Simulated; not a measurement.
`B[SiH](C)CO` + `S[SiH2]S` → `OCS[SiH2]S` + `B[SiH2]C`  (substitution at a C–Si bond)

Program: an electronic-structure code. Geometries: PBE0-D4/def2-TZVP. ΔE: electronic, gas phase. CCSD(T)/CBS adds triple-zeta CCSD(T) − MP2 to the extrapolated MP2 energy (def2 sets, frozen cores). Functionals use def2-TZVPP. B3LYP here is the variant with VWN-RPA as its local correlation; programs differ in this. Each species was taken in one conformer, which may not be the lowest.

Q: Is it downhill or uphill in electronic energy at CCSD(T)/CBS, and by how much? (Best estimate.)

A: the program gave: Uphill: ΔE = +2.9 kcal/mol.

Q: What do these levels give: PBE0-D4, ωB97M-V, B2PLYP, PBE0, B3LYP, HF/def2-TZVPP, SCS-MP2/def2-TZVPP, CCSD/def2-TZVPP, CCSD(T)/def2-TZVPP, SCS-MP2/def2-QZVPP, HF/CBS(def2), CCSD/CBS(def2)? (An estimate is asked.)

A: the program gave: PBE0-D4 1.9, ωB97M-V 3.1, B2PLYP 2.8, PBE0 2.3, B3LYP 2.8, HF/def2-TZVPP 4.3, SCS-MP2/def2-TZVPP 3.0, CCSD/def2-TZVPP 3.9, CCSD(T)/def2-TZVPP 3.1, SCS-MP2/def2-QZVPP 3.0, HF/CBS(def2) 4.4, CCSD/CBS(def2) 3.7 kcal/mol.

Largest T1 diagnostic among the species: 0.012.

In def2-TZVPP, CCSD(T) changes the Hartree–Fock value by −1.2 kcal/mol (the triples alone add −0.8 kcal/mol) and MP2 changes it by −1.6 kcal/mol. The D4 term adds −0.8 kcal/mol with B3LYP and −0.4 kcal/mol with PBE0; it sums over pairs of atoms, weighted by their polarisabilities, and B3LYP, whose exchange is more repulsive, gets the larger term.

Wall-clock times of runs on species here (7 to 14 atoms): PBE0-D4/def2-TZVPP single point (4 runs), 2.1 to 3 s each; PBE0-D4/def2-TZVP vibrational analysis (3 runs), 75 s to 2.5 min each. They ran on 2 to 4 threads of various AMD EPYC, Arm Neoverse and Intel Xeon processors (where recorded). Some hosts were shared, so the times are rough. The program was a development build.
